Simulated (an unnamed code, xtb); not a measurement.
One start relaxed at several levels (xtb for GFN2-xTB, else the unnamed code in def2-TZVP; the unnamed code runs restricted): C2H6F2Si (intended: SMILES C[SiH2]C(F)F), torsions set: C1-Si2-C3-F4 = 60 deg, H6-C1-Si2-C3 = -120 deg.

```xyz
11

C      0.6528    -0.4866     1.3568
Si     0.5788    -0.0706    -0.4619
C     -1.1485     0.4766    -0.9135
F     -1.4868     1.5942    -0.1751
F     -1.1991     0.7813    -2.2601
H      1.3968     0.1677     1.8558
H      0.9513    -1.5477     1.4807
H     -0.3455    -0.3273     1.8135
H      0.9366    -1.2594    -1.2495
H      1.5273     1.0141    -0.7537
H     -1.8636    -0.3422    -0.6929
```
Charge 0, spin multiplicity 1.

Bonds are judged by distance (1.2 times the sum of covalent radii, 1.32 for bridging hydrogen, 1.5 where pieces are held stiffly; atoms across a flat four-ring of two O, N, S or halogen bridges, and doubly bridged s-block atoms, are not joined).

| level | first stationary point | lowering from it (kcal/mol) | final structure | point group | C–F bonds (Å) | C–Si bonds (Å) | C–H bonds (Å) | lowest mode (cm⁻¹) | rough cost (core-s, shared machine) |
|---|---|---|---|---|---|---|---|---|---|
| GFN2-xTB | minimum | 0.0 | same bonds | C1 | 1.364 to 1.365 | 1.893 to 1.941 | 1.086 to 1.100 | 41 | - |
| PBE-D3(BJ) | minimum | 0.0 | same bonds | C1 | 1.386 to 1.391 | 1.876 to 1.931 | 1.099 to 1.106 | 60 | 500 |

PBE-D3(BJ): Another start of this set ends 0.42 kcal/mol lower at this level (same bonds; that end against this one: another conformation, C–Si–C–F torsions 59° against 58/176°; Cs).
